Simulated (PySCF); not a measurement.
Zn(H)(SH) (H2SZn), SMILES [SH][ZnH]. Heavy atoms are numbered as in [ZnH:1][SH:3]. Hydrogens are named by the atom that carries them.

Geometry optimised at B3LYP-D3(BJ)/def2-TZVP.

Level of theory: PBE0/def2-TZVPD (PySCF).

ESP charges are fitted to the potential on shells at 1.4 to 2.0 van der Waals radii. Atomic charges (e), one atom of each kind:

| atom | IAO | ESP fit | meta-Löwdin |
|---|---|---|---|
| Zn1 (ZnH) | 1.11 | 0.57 | 1.00 |
| H on Zn1 | -0.44 | -0.26 | -0.38 |
| S3 (SH) | -0.77 | -0.45 | -0.72 |
| H on S3 | 0.10 | 0.14 | 0.10 |
